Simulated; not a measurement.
A set of 12 reactions (stannylene extrusion), with CCSD(T)/CBS values in kJ/mol:

```json
{"reaction": "`C[O][SnH]([Cl])[S]C` → `C[O][Sn][S]C` + HCl", "ΔE": "76.6"}
{"reaction": "`C[S][SnH]([F])[F]` → `C[S][Sn][F]` + H–F", "ΔE": "19.0"}
{"reaction": "`[CH3][Sn]([OH])([OH])[F]` → `OF` + `[CH3][Sn][OH]`", "ΔE": "558.1"}
{"reaction": "`[CH3][Sn]([F])([F])[Br]` → F₂ + `[CH3][Sn][Br]`", "ΔE": "695.4"}
{"reaction": "`[CH3][Sn]([OH])([OH])[F]` → `[CH3][Sn][F]` + `OO`", "ΔE": "439.4"}
{"reaction": "`C[S][SnH]([F])[F]` → `[F][Sn][F]` + CH₃SH", "ΔE": "11.8"}
{"reaction": "`[CH3][Sn]([F])([F])[Br]` → `FBr` + `[CH3][Sn][F]`", "ΔE": "444.5"}
{"reaction": "`[OH][SnH2][Cl]` → H₂ + `[OH][Sn][Cl]`", "ΔE": "-22.3"}
{"reaction": "`[F][SnH]([F])[I]` → `[F][Sn][F]` + HI", "ΔE": "54.1"}
{"reaction": "`[F][Sn]([F])([Cl])[Br]` → `ClBr` + `[F][Sn][F]`", "ΔE": "250.6"}
{"reaction": "`[F][SnH]([F])[O][SiH3]` → `[F][Sn][F]` + `O[SiH3]`", "ΔE": "-10.8"}
{"reaction": "`C[O][SnH]([Cl])[S]C` → `C[O][Sn][Cl]` + CH₃SH", "ΔE": "18.6"}
```

Program: an electronic-structure code. Geometries: PBE0-D4/def2-TZVP. ΔE: electronic, gas phase. CBS: MP2 limit from def2 TZ/QZ plus the TZ coupled-cluster correction, frozen cores. This one scheme is used for every species. DFT in def2-TZVPP. B3LYP here is the variant with VWN-RPA as its local correlation; programs differ in this. Elements past krypton have def2 core potentials. For Br, I, Sn outer-core shells are correlated without core-valence functions, which leaves a few kJ/mol of doubt a bond. Scalar relativity is left out up to krypton. Each species was taken in one conformer, which may not be the lowest.

**Question.** Give the mean, mean absolute and largest difference (level minus CCSD(T)/CBS, kJ/mol) for: PBE-D4, r2SCAN-D4, ωB97X-V, ωB97M-V, PBE0, B3LYP, HF/def2-TZVPP, SCS-MP2/def2-TZVPP, HF/def2-QZVPP, MP2/def2-QZVPP, SCS-MP2/def2-QZVPP, HF/CBS(def2), MP2/CBS(def2), CCSD/CBS(def2). (An estimate is asked.)

**Answer.** The calculation gave: 
| level | mean | mean absolute | largest |
| --- | --- | --- | --- |
| PBE-D4 | -32.0 | 32.0 | -59.8 |
| r2SCAN-D4 | -5.7 | 6.9 | -19.9 |
| ωB97X-V | 0.1 | 8.2 | 18.4 |
| ωB97M-V | -10.1 | 11.5 | -22.8 |
| PBE0 | -16.2 | 16.8 | -34.3 |
| B3LYP | -42.7 | 42.7 | -55.6 |
| HF/def2-TZVPP | 4.4 | 10.1 | 20.0 |
| SCS-MP2/def2-TZVPP | -9.1 | 9.1 | -14.2 |
| HF/def2-QZVPP | 6.1 | 11.6 | 28.6 |
| MP2/def2-QZVPP | 4.2 | 9.4 | 23.2 |
| SCS-MP2/def2-QZVPP | -4.1 | 6.1 | -10.0 |
| HF/CBS(def2) | 6.4 | 11.8 | 30.0 |
| MP2/CBS(def2) | 5.9 | 11.4 | 29.8 |
| CCSD/CBS(def2) | -0.6 | 2.3 | 4.9 |

The largest T1 diagnostic in the set is 0.017, for `[F][Sn][F]` (customary mark 0.02).

CCSD(T)/CBS is a level of theory with its own doubt, and the functionals carry their triple-zeta basis error, so these figures describe this set and don't rank the functionals.

Wall times of runs on species here (2 to 13 atoms): PBE-D4/def2-TZVPP single point (27 runs), 0.1 to 6.5 s each on 2 to 4 threads, plus one NVIDIA H100 GPU for one of the runs; B97M-V/def2-TZVPP single point (26 runs), 0.15 to 18 s each on 2 to 4 threads; CCSD(T)/def2-QZVPP single point (14 runs), 0.15 to 78 s each on 2 to 4 threads, plus one NVIDIA H100 GPU for 4 of the runs; PBE0-D4/def2-TZVP vibrational analysis (25 runs), 0.15 s to 2.8 min each on 2 to 4 threads, plus one NVIDIA H100 GPU for one of the runs. They ran on various AMD EPYC, Arm Neoverse and Intel Xeon processors (where recorded). Some hosts and some GPUs were shared with other jobs. The program was a development build.
